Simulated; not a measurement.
Geometry optimisation, DFT PBE, scalar-relativistic, plane waves, PAW.

Input file:

```yaml
crystal:
  lattice:
    - [7.67918, 0.0, 0.0]
    - [0.0, 15.358359, 0.0]
    - [0.0, 0.0, 17.2555]
  atoms:
    - { symbol: H, position: [0.409392, 0.0, 0.0579525] }
    - { symbol: H, position: [0.090608, 0.0, 0.0579525] }
    - { symbol: H, position: [0.909392, 0.0, 0.0579525] }
    - { symbol: H, position: [0.590608, 0.0, 0.0579525] }
    - { symbol: H, position: [0.409392, 0.25, 0.0579525] }
    - { symbol: H, position: [0.090608, 0.25, 0.0579525] }
    - { symbol: H, position: [0.909392, 0.25, 0.0579525] }
    - { symbol: H, position: [0.590608, 0.25, 0.0579525] }
    - { symbol: H, position: [0.409392, 0.5, 0.0579525] }
    - { symbol: H, position: [0.090608, 0.5, 0.0579525] }
    - { symbol: H, position: [0.909392, 0.5, 0.0579525] }
    - { symbol: H, position: [0.590608, 0.5, 0.0579525] }
    - { symbol: H, position: [0.409392, 0.75, 0.0579525] }
    - { symbol: H, position: [0.090608, 0.75, 0.0579525] }
    - { symbol: H, position: [0.909392, 0.75, 0.0579525] }
    - { symbol: H, position: [0.590608, 0.75, 0.0579525] }
    - { symbol: Si, position: [0.25, 0.0, 0.1081105] }
    - { symbol: Si, position: [0.75, 0.0, 0.1081105] }
    - { symbol: Si, position: [0.25, 0.25, 0.1081105] }
    - { symbol: Si, position: [0.75, 0.25, 0.1081105] }
    - { symbol: Si, position: [0.25, 0.5, 0.1081105] }
    - { symbol: Si, position: [0.75, 0.5, 0.1081105] }
    - { symbol: Si, position: [0.25, 0.75, 0.1081105] }
    - { symbol: Si, position: [0.75, 0.75, 0.1081105] }
    - { symbol: Si, position: [0.25, 0.125, 0.186781] }
    - { symbol: Si, position: [0.75, 0.125, 0.186781] }
    - { symbol: Si, position: [0.25, 0.375, 0.186781] }
    - { symbol: Si, position: [0.75, 0.375, 0.186781] }
    - { symbol: Si, position: [0.25, 0.625, 0.186781] }
    - { symbol: Si, position: [0.75, 0.625, 0.186781] }
    - { symbol: Si, position: [0.25, 0.875, 0.186781] }
    - { symbol: Si, position: [0.75, 0.875, 0.186781] }
    - { symbol: Si, position: [0.0, 0.125, 0.2654516] }
    - { symbol: Si, position: [0.5, 0.125, 0.2654516] }
    - { symbol: Si, position: [0.0, 0.375, 0.2654516] }
    - { symbol: Si, position: [0.5, 0.375, 0.2654516] }
    - { symbol: Si, position: [0.0, 0.625, 0.2654516] }
    - { symbol: Si, position: [0.5, 0.625, 0.2654516] }
    - { symbol: Si, position: [0.0, 0.875, 0.2654516] }
    - { symbol: Si, position: [0.5, 0.875, 0.2654516] }
    - { symbol: Si, position: [0.0, 0.0, 0.3441222] }
    - { symbol: Si, position: [0.5, 0.0, 0.3441222] }
    - { symbol: Si, position: [0.0, 0.25, 0.3441222] }
    - { symbol: Si, position: [0.5, 0.25, 0.3441222] }
    - { symbol: Si, position: [0.0, 0.5, 0.3441222] }
    - { symbol: Si, position: [0.5, 0.5, 0.3441222] }
    - { symbol: Si, position: [0.0, 0.75, 0.3441222] }
    - { symbol: Si, position: [0.5, 0.75, 0.3441222] }
    - { symbol: Si, position: [0.25, 0.0484534, 0.4204746] }
    - { symbol: Si, position: [0.75, 0.0484534, 0.4204746] }
    - { symbol: Si, position: [0.25, 0.2015466, 0.3996117] }
    - { symbol: Si, position: [0.75, 0.2015466, 0.3996117] }
    - { symbol: Si, position: [0.25, 0.5484534, 0.4204746] }
    - { symbol: Si, position: [0.75, 0.5484534, 0.4204746] }
    - { symbol: Si, position: [0.25, 0.7015466, 0.3996117] }
    - { symbol: Si, position: [0.75, 0.7015466, 0.3996117] }
    - { symbol: O, position: [0.7652487, 0.0491428, 0.5242097], spin: 1.0 }
    - { symbol: O, position: [0.746383, 0.1345703, 0.5271073] }
magnetization:
  spin_polarized: true
basis:
  ecutwfc: 420.0
kpoints:
  mp_grid: { grid: [2, 1, 1] }
hamiltonian:
  xc: pbe
  pseudopotentials: { kind: paw, paw: { folder: soft_1 } }
scf:
  occupations: { method: gaussian, width: 0.05 }
  lower_state_search: "off"
relax:
  f_tol: 0.03
  max_steps: 60
  adjacent_minimum: "off"
  constraints:
    - { sites: [0, 1, 2, 3, 4, 5, 6, 7, 8, 9, 10, 11, 12, 13, 14, 15, 16, 17, 18, 19, 20, 21, 22, 23] }
```

Command:

```bash
$ dft run input.yaml --threads 4 --pin off --max-ram 10240MiB --backend cpu --events-out ev --progress --plain --runs-dir out
```

Question: Where does it end, and by what steps?

Answer: It converged. Limits of this set-up: coarse k mesh, thin slab, slab without dipole correction, no dispersion correction for a molecule that may bind weakly. After 7 steps the energy has fallen by 3.395 eV; O58 moved furthest, 0.65 Å. Joined: Si52–O58.

```tsv
step	energy less start (eV)	largest force component (eV/Å)	accepted
0	0.0000	5.394	yes
1	-1.6693	3.366	yes
2	-2.6074	1.907	yes
3	-3.0332	2.120	yes
4	-3.3249	0.404	yes
5	-3.3860	0.324	yes
6	-3.3941	0.095	yes
7	-3.3950	0.011	yes
```

```xyz
58
Lattice="7.6792 0.0000 0.0000 0.0000 15.3584 0.0000 0.0000 0.0000 17.2555" Properties=species:S:1:pos:R:3
H 3.144 0.000 1.000
H 0.696 0.000 1.000
H 6.983 0.000 1.000
H 4.535 0.000 1.000
H 3.144 3.840 1.000
H 0.696 3.840 1.000
H 6.983 3.840 1.000
H 4.535 3.840 1.000
H 3.144 7.679 1.000
H 0.696 7.679 1.000
H 6.983 7.679 1.000
H 4.535 7.679 1.000
H 3.144 11.519 1.000
H 0.696 11.519 1.000
H 6.983 11.519 1.000
H 4.535 11.519 1.000
Si 1.920 0.000 1.866
Si 5.759 0.000 1.866
Si 1.920 3.840 1.866
Si 5.759 3.840 1.866
Si 1.920 7.679 1.866
Si 5.759 7.679 1.866
Si 1.920 11.519 1.866
Si 5.759 11.519 1.866
Si 1.921 1.918 3.177
Si 5.761 1.923 3.170
Si 1.920 5.763 3.269
Si 5.759 5.758 3.282
Si 1.920 9.602 3.162
Si 5.759 9.602 3.163
Si 1.920 13.423 3.256
Si 5.759 13.438 3.283
Si -0.003 1.876 4.508
Si 3.845 1.876 4.507
Si 0.011 5.801 4.685
Si 3.829 5.801 4.685
Si 0.001 9.539 4.482
Si 3.839 9.538 4.482
Si 0.019 13.443 4.676
Si 3.820 13.443 4.675
Si 0.113 0.049 6.006
Si 3.727 0.049 6.005
Si -0.007 3.795 5.962
Si 3.844 3.793 5.961
Si 0.002 7.773 6.019
Si 3.837 7.772 6.019
Si 0.006 11.439 5.963
Si 3.834 11.438 5.963
Si 1.920 0.528 7.494
Si 5.759 0.653 7.006
Si 1.918 2.725 6.708
Si 5.759 2.957 7.008
Si 1.920 8.147 7.386
Si 5.759 8.159 7.376
Si 1.920 10.325 6.654
Si 5.759 10.339 6.645
O 5.756 1.076 8.706
O 5.758 2.581 8.707
```

Run time: 19 min on 4 threads of Intel(R) Xeon(R) Processor @ 2.50GHz (Skylake/Cascade Lake) (shared host), peak memory 6.2 GiB.
